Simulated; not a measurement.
Neutral bohrium inside a hard spherical wall (all orbitals vanish at R), configuration held at [Rn] 5f14 6d5 7s2 and not refilled when levels cross. All-electron calculation, scalar-relativistic Kohn-Sham, PBE, spin-unpolarised, spherical densities, point nucleus. Program: a radial shooting solver on a logarithmic mesh with Libxc functionals. Eigenvalues in eV, with the zero of energy where the potential of the charges vanishes at infinity; a dash marks a level that is unbound or too diffuse for the functional's potential to be trusted. A positive occupied level is held by the wall or, in an anion where self-interaction has pushed it up, behind a barrier. The pressure on the wall is -dE/dV.

R (bohr)	E (hartree)	kinetic (hartree)	e(6p)	e(5f)	e(7s)	e(6d)	e(7p, empty)	e(7d, empty)	pressure (GPa)
free	-41569.1574	53655.932	-43.681	-36.136	-7.350	-4.392	-1.129	-	0
20	-41569.1574	53655.933	-43.681	-36.136	-7.350	-4.392	-1.129	-	< 0.0001
15	-41569.1574	53655.933	-43.681	-36.136	-7.350	-4.392	-1.122	1.350	< 0.0001
8	-41569.1544	53655.961	-43.508	-35.958	-7.218	-4.240	-0.510	5.077	0.141
5	-41569.0030	53656.899	-40.578	-32.858	-4.494	-1.596	5.136	18.847	19.6
3.5	-41567.8357	53662.292	-31.960	-23.219	7.945	7.711	26.216	54.316	392
1.5	-41480.7034	53988.467	142.55	120.57	421.91	240.96	542.43	659.43	280000

Run times: 7 timed runs behind this took 0.25 to 0.32 s of wall time each (median 0.29 s), on one thread (processor not recorded).
